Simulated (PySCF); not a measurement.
## Dipole moment and polarisability of `F[C@@H]1CCN(B[AsH2])C1`

Species: C4H10AsBFN.
Geometry (PBE0-D3(BJ)/def2-SVP, Å), atoms numbered from 1 in this order:
```xyz
18
C4H10AsBFN angstrom
F     -1.7249   -1.4051    1.2776
C     -1.4341   -0.1112    0.8881
C     -1.9541    0.1022   -0.5214
C     -0.8798   -0.5812   -1.3540
N      0.3615   -0.2279   -0.6643
B      1.6061   -0.1330   -1.2762
As     3.3174    0.2326   -0.2357
C      0.0731    0.0452    0.7420
H     -1.8662    0.5675    1.6398
H     -1.9893    1.1812   -0.7420
H     -2.9610   -0.3173   -0.6508
H     -1.0329   -1.6744   -1.3379
H     -0.8477   -0.2562   -2.4019
H      1.6914   -0.3770   -2.4584
H      2.7719    1.3347    0.6665
H      3.8848    1.2077   -1.2561
H      0.5815   -0.6616    1.4178
H      0.3963    1.0627    1.0168
```

Level: PBE0/def2-SVPD (PySCF), static field, nuclei fixed, core orbitals frozen in the response. The polarisability tensor in these axes (au):

```
x   128.39   6.92  -0.94
y     6.92  84.21   2.31
z    -0.94   2.31  96.40
```

Diagonalise the tensor; give its mean and Δα, where Δα² is half the sum of the squared differences of the eigenvalues.

Principal values 82.72, 96.82 and 129.45 au; mean 103.00 au = 15.26 Å³ = 16.98 × 10⁻⁴⁰ C²·m²/J; Δα = 41.52 au (40 % of the mean).

What is the dipole moment, and where does it point?

(-2.33, 1.64, -0.29) D, 2.86 D in size, pointing from the negative to the positive side. Measured along this direction, the outermost atoms are As7 at the negative end and H10 and H11 at the positive end.

Give the principal axes and the span of the nuclei along them.

Largest value along (0.99, 0.15, -0.02), where the nuclei span 7.01 Å; middle along (-0.01, 0.18, 0.98), 4.23 Å; least along (-0.15, 0.97, -0.17), 2.91 Å. The response follows the extents in order.

Find the Langevin capture rate constant for O2+ (31.990 u) meeting this molecule (177.011 u), k = 2.342 × 10⁻⁹ cm³/s × √(α in Å³ / reduced mass in u).

The reduced mass is 27.09 u, so k = 1.76 × 10⁻⁹ cm³/s. The formula leaves out the permanent dipole, which adds to the capture rate.

Give the eigenvalues of the traceless quadrupole moment Θ = ½Σq(3rr − r²1), origin at the centre of nuclear charge.

-9.07, 3.54, 5.53 D·Å. The values depend on the origin, since the dipole doesn't vanish. The electronic extent ⟨r²⟩ about the same centre is 1980 bohr², a root-mean-square distance of 2.51 Å for the 88 electrons.

Orientational against electronic polarisability at 273 K (dilute gas, rigid molecules)?

In Gaussian units μ²/3kT = 72.34 Å³ against 15.26 Å³, a ratio of 4.74; the Debye molar polarisation (4π/3)N_A(α + μ²/3kT) is 221.0 cm³/mol, leaving out the vibrational part.

Sum over states: ᾱ = Σ f/ω², ω in Eh. What share falls to these 6 lowest TDDFT singlets (eV, f)? 5.45, 0.0930; 6.10, 0.0562; 6.25, 0.0508; 6.37, 0.1749; 6.78, 0.0526; 6.95, 0.0312.

They add up to 8.91 au, 8.7 % of the 103.00 au; the largest single term is 3.19 au, from the state at 6.37 eV. Terms in order: 2.32, 1.12, 0.96, 3.19, 0.85, 0.48 au. Higher excitations give the rest. The strengths listed sum to 0.459.

Geometry: PBE0-D3(BJ)/def2-SVP, one conformer, isolated molecule. The calculation is non-relativistic, for arsenic too.

The TDDFT PBE0/def2-SVPD run behind this (18 atoms in its input) took 1.8 min (wall time) on one thread (processor not recorded).
